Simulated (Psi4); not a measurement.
The aim was a calculation of C$_{4}$H$_{5}$O$_{3}$, doublet, at a GFN2-xTB geometry with Psi4 1.11 with CCSD/STO-3G.

Input for Psi4:
```
memory 2 GB

molecule {
0 2
C 
C  1 1.467133
C  2 1.572670 1 113.682690
O  3 1.406321 2 104.048895 1 -116.390659
C  4 1.347815 3 110.936254 2 -2.425384
O  5 1.184389 4 124.297926 3 -179.624010
O  5 1.339317 6 124.643737 4 -179.771187
H  1 1.071390 2 119.670432 7 -27.204592
H  1 1.070310 8 120.181051 2 -179.597307
H  2 1.097594 7 108.147022 5 -119.754156
H  3 1.093425 4 109.291099 5 -121.929503
H  3 1.092809 11 109.849110 4 120.081289
}

set basis sto-3g
set reference uhf
set maxiter 4

energy('ccsd')
print_variables()
```

Output, abridged:

```
   -------------------------
    Total      40      40
   -------------------------

  ==> Iterations <==

                        Total Energy        Delta E     RMS |[F,P]|

   @UHF iter SAD:  -369.78255676854212   -3.69783e+02   0.00000e+00
   @UHF iter   1:  -373.77111043011843   -3.98855e+00   1.51921e-02 DIIS/ADIIS
   @UHF iter   2:  -373.95818203084679   -1.87072e-01   8.80288e-03 DIIS/ADIIS
   @UHF iter   3:  -374.02151518277395   -6.33332e-02   1.54606e-03 DIIS/ADIIS
   @UHF iter   4:  -374.02515460426127   -3.63942e-03   6.08139e-04 DIIS/ADIIS

PsiException: Could not converge SCF iterations in 4 iterations.

  Failed to converge.

Traceback (most recent call last):
  File "psi4", line 375, in <module>
  File "<string>", line 34, in <module>
  File "site-packages/psi4/driver/driver.py", line 533, in energy
  File "site-packages/psi4/driver/procrouting/proc.py", line 871, in select_ccsd
  File "site-packages/psi4/driver/procrouting/proc.py", line 3066, in run_ccenergy
  File "site-packages/psi4/driver/procrouting/proc.py", line 2047, in scf_helper
  File "site-packages/psi4/driver/procrouting/scf_proc/scf_iterator.py", line 93, in scf_compute_energy
  File "site-packages/psi4/driver/procrouting/scf_proc/scf_iterator.py", line 86, in scf_compute_energy
  File "site-packages/psi4/driver/procrouting/scf_proc/scf_iterator.py", line 609, in scf_iterate

psi4.driver.p4util.exceptions.SCFConvergenceError: Could not converge SCF iterations in 4 iterations.

Printing out the relevant lines from the Psithon --> Python processed input file:
    """)
    core.IO.set_default_namespace("")
    core.set_global_option("BASIS", "sto-3g")
    core.set_global_option("REFERENCE", "uhf")
    core.set_global_option("MAXITER", 4)
--> energy('ccsd')
    print_variables()

!-----------------------------------------------------!
!                                                     !
!  Could not converge SCF iterations in 4 iterations. !
!                                                     !
!-----------------------------------------------------!
```

Q: What went wrong, and how is it mended?

A: maxiter is too small. The run doesn't converge: `Could not converge SCF iterations in 4 iterations.`. Mend: leave the default.
```diff
 set reference uhf
-set maxiter 4
```
The mended run converges to -374.41144 Eh.
